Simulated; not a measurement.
Reactions of CH10B2Si2 (`B[SiH](C)B[SiH3]`).

Isolated molecules relaxed with PBE0-D4/def2-TZVP; ΔE leaves out vibrations. CBS: MP2 limit from def2 TZ/QZ plus the TZ coupled-cluster correction, frozen cores. This one scheme is used for every species, atoms too. DFT in def2-TZVPP. B3LYP here is the variant with VWN-RPA as its local correlation; programs differ in this. Open shells (•) are unrestricted, without spin–orbit coupling. Spin–orbit coupling would lower the free atoms: a little for B, C, Si. One conformer a species, not always the lowest.

```
                                                              reaction  B3LYP-D4 (kJ/mol)  PBE-D4 (kJ/mol)  MP2/CBS(def2) (kJ/mol)  HF/CBS(def2) (kJ/mol)  CCSD(T)/CBS(def2) (kJ/mol)
                   `B[SiH](C)B[SiH3]` + HCl → `[SiH3]BCl` + `B[SiH2]C`               -101              -90                    -108                   -124                        -101
                    `B[SiH](C)B[SiH3]` + H–F → `BF` + `C[SiH2]B[SiH3]`               -165             -147                    -159                   -192                        -156
                `B[SiH](C)B[SiH3]` + `OCF` → `FCOB[SiH3]` + `B[SiH2]C`               -136             -118                    -137                   -155                        -133
                `B[SiH](C)B[SiH3]` + `C=O` → `O=CB[SiH3]` + `B[SiH2]C`                -10              -11                     -11                     -7                          -7
                       `B[SiH](C)B[SiH3]` + H–F → `B[SiH](C)BF` + SiH₄               -154             -138                    -145                   -178                        -143
  `B[SiH](C)B[SiH3]` + `CCN[SiH3]` → `BN([SiH3])CC` + `C[SiH2]B[SiH3]`               -164             -153                    -171                   -163                        -164
                        `B[SiH](C)B[SiH3]` → 2 B• + C• + 10 H• + 2 Si•               4903             4901                    4861                   3812                        4869
                      `B[SiH](C)B[SiH3]` + H₂ → `C[SiH2]B[SiH3]` + BH₃                -30              -11                     -31                    -69                         -30
                            `B[SiH](C)B[SiH3]` → `BB[SiH3]` + `C[SiH]`                182              197                     205                    163                         193
`B[SiH](C)B[SiH3]` + `BO[SiH](C)F` → `BBO[SiH](C)F` + `C[SiH2]B[SiH3]`                  5               11                       8                     -7                           7
```

Largest T1 diagnostic: 0.021, for `O=CB[SiH3]`.

Wall-clock times of runs on species here (2 to 15 atoms): PBE0-D4/def2-TZVPP single point (21 runs), 0.05 to 10 s each on 2 to 4 threads; PBE-D4/def2-TZVPP single point (21 runs), 0.1 to 9.5 s each on 2 to 4 threads; B3LYP-D4/def2-TZVPP single point (21 runs), 0.1 to 15 s each on 2 to 4 threads; CCSD(T)/def2-TZVPP single point (21 runs), 0.1 s to 24 min each on 2 to 4 threads, plus one NVIDIA H100 GPU for one of the runs; PBE0-D4/def2-TZVP relaxation (21 runs), 0.15 s to 2.1 min each on 2 to 4 threads; PBE0-D4/def2-TZVP vibrational analysis (17 runs), 0.15 s to 7.2 min each on 2 to 4 threads. They ran on various AMD EPYC, Arm Neoverse and Intel Xeon processors (where recorded). Some hosts and some GPUs were shared with other jobs. The program was a development build.
